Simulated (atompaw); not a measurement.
# PBE PAW (atompaw) dataset for neodymium (Nd), scalar-relativistic all-electron reference.

The input file (atompaw 4.2.0.5):

```
Nd 60
GGA-PBE scalarrelativistic loggrid 2001 logderivrange -4 5 226
6 6 5 4 0 0
6 1 0
5 2 1
4 3 3
0 0 0
c
c
c
c
c
v
c
c
c
v
v
c
c
v
v
3
3.00 2.35 2.25 2.30
y
0.3
n
n
y
0.35
n
y
0.05
n
custom polynom vanderbiltortho besselshape
bessel
2.95
3.00
2.45
3.00
3.00
3.00
0.90
0.90
PWSCFOUT
UPFDX 0.0125d0 UPFXMIN -7.d0 UPFZMESH 60.d0
END
```

Command:

```bash
atompaw < Nd.input > Nd.log
```

Resulting log (summary file):

```
Completed calculations for Nd (AE)

 Exchange-correlation type: GGA, Perdew-Burke-Ernzerhof

 Radial integration grid is logarithmic
 r0 =   1.1230283E-04 h =   6.7381698E-03   n =      2001 rmax =   8.0000000E+01

 Scalar relativistic calculation

 AEatom converged in  44 iterations
   nz     =  60.00
   delta  =       3.808072421931E-15

 All Electron Orbital energies:
  n  l      occupancy      energy
  1  0      2.0000000E+00 -3.1905580E+03
  2  0      2.0000000E+00 -5.1645706E+02
  3  0      2.0000000E+00 -1.1248834E+02
  4  0      2.0000000E+00 -2.2770972E+01
  5  0      2.0000000E+00 -3.2119977E+00
  6  0      2.0000000E+00 -2.8438474E-01
  2  1      6.0000000E+00 -4.6170198E+02
  3  1      6.0000000E+00 -9.5223435E+01
  4  1      6.0000000E+00 -1.7105563E+01
  5  1      6.0000000E+00 -1.8135060E+00
  6  1      0.0000000E+00 -9.8605141E-02
  3  2      1.0000000E+01 -7.1278294E+01
  4  2      1.0000000E+01 -9.0498487E+00
  5  2      1.0000000E+00 -2.1492886E-01
  4  3      3.0000000E+00 -5.0744647E-01

 Total energy
   Total                    :   -19247.83367253267716

 ---
 Completed calculations for Nd (SC)

 Exchange-correlation type: GGA, Perdew-Burke-Ernzerhof

 Radial integration grid is logarithmic
 r0 =   1.1230283E-04 h =   6.7381698E-03   n =      2001 rmax =   8.0000000E+01

 Scalar relativistic calculation

 SCatom converged in   4 iterations
   nz     =  60.00
   delta  =       2.730330117971E-16

 Valence Electron Orbital energies:
  n  l      occupancy      energy
   6  0      2.0000000E+00 -2.8438474E-01
   5  1      6.0000000E+00 -1.8135060E+00
   6  1      0.0000000E+00 -9.8605141E-02
   5  2      1.0000000E+00 -2.1492886E-01
   4  3      3.0000000E+00 -5.0744647E-01

 Total energy
   Total                    :   -19247.83367254541736
   Valence                  :     -505.68843180142380

 PAW parameters:
       lmax =            3
         rc =    3.0056744871783279
        irc =         1514
   rc_shape =    2.3582448358957802
    rc_vloc =    2.2648004316109334
    rc_core =    2.3110504166382122
   Vloc: truncated form - Vps(r)=A.sin(qr)/r for r<rc
   Projector type: polynomial pseudization + Vanderbilt ortho.
   Bessel compensation charge shape zeroed at   2.3582E+00

 Number of basis functions     8
 No.   n  nodes  l      Energy         Cp coeff         Occ
  1    6    5    0   -0.2843847E+00  0.2914220E+03  0.2000000E+01
  2  999    6    0    0.3000000E+00  0.3328210E+02  0.0000000E+00
  3    5    3    1   -0.1813506E+01  0.1825428E+00  0.6000000E+01
  4    6    4    1   -0.9860514E-01  0.6124447E+02  0.0000000E+00
  5    5    2    2   -0.2149289E+00  0.3709364E+05  0.1000000E+01
  6  999    3    2    0.3500000E+00  0.4669118E+03  0.0000000E+00
  7    4    0    3   -0.5074465E+00 -0.8006417E+01  0.3000000E+01
  8  999    1    3    0.5000000E-01 -0.1867248E+02  0.0000000E+00

 Eigenvalues of overlap operator (in the basis of projectors):
    1        4.37628285E-02
    2        8.22279126E-01
    3        1.21580853E+00
    4        4.27337339E+00
    5        1.00434116E+02
    6        2.23472683E+02
    7        3.34077310E+02
    8        4.77746613E+07

 Orbital leakage outside PAW augmentation regions
   orb  is_core?  %out_of_sphere
   1 0    T           0.00
   2 0    T           0.00
   3 0    T           0.00
   4 0    T           0.00
   5 0    T           0.60
   6 0    F          80.64
   2 1    T           0.00
   3 1    T           0.00
   4 1    T           0.00
   5 1    F           2.90
   6 1    F          94.41
   3 2    T           0.00
   4 2    T           0.00
   5 2    F          38.06
   4 3    F           0.94

 Summary of PAW energies
   Total valence energy     :   -505.68843133821127
   Smooth energy            :     83.98147126865177
   One center               :   -589.66990260686305
   Smooth kinetic           :     61.64922498823741
   Vloc energy              :     17.10399764698882
   Smooth exch-corr         :    -10.94972158998022
   One-center xc            :   -432.64568463415151
```

Note: ghost state, extra bound levels that the all-electron valence spectrum of the same l lacks: s at -71.5 eV. A true bound ghost makes a file unfit for plane-wave use.

The run took about 22 s on one core of a shared server CPU.
